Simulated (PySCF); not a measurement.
# Electron correlation in Sg⁹⁹⁺ (seaborgium, charge +99)

Starting occupation: [He] 2s2 2p3, 2p1/2 with m_j = -1/2, +1/2, 2p3/2 with m_j = +3/2. Calculation: PySCF 2.14, in an uncontracted even-tempered set (16 s from 110 bohr⁻², ratio 2.4; 14 p from 150 bohr⁻², ratio 2.4; 5 d from 480 bohr⁻², ratio 2.6; 4 f from 710 bohr⁻², ratio 2.6); X2C-1e with screened-nucleus spin-orbit coupling, Gaussian nucleus. Frozen: nothing; 7 electrons correlated; the 26 highest virtual spinors left out.

MP2 pair energies summed by pair of shells (mhartree):

| pair | energy | share (%) |
| --- | --- | --- |
| 1s1/2-1s1/2 | -104.68 | 25.4 |
| 2p1/2-2s1/2 | -64.94 | 15.8 |
| 1s1/2-2s1/2 | -44.65 | 10.8 |
| 2s1/2-2s1/2 | -44.49 | 10.8 |
| 2p1/2-2p1/2 | -38.78 | 9.4 |
| 1s1/2-2p1/2 | -37.59 | 9.1 |
| 2p3/2-2s1/2 | -36.28 | 8.8 |
| 2p1/2-2p3/2 | -32.22 | 7.8 |
| 1s1/2-2p3/2 | -8.02 | 1.9 |

Total MP2 correlation energy: -411.66 mhartree.

At this charge the one-electron X2C treatment keeps the bare 1/r₁₂, with no two-electron picture change or Breit term. That inflates the 1s pair energies well beyond their four-component values.

Timing: the PySCF run behind this took 0.97 s of wall time on one thread of Arm Neoverse N1. The host was shared with other jobs. Work shared with other runs, such as the integrals, isn't counted.
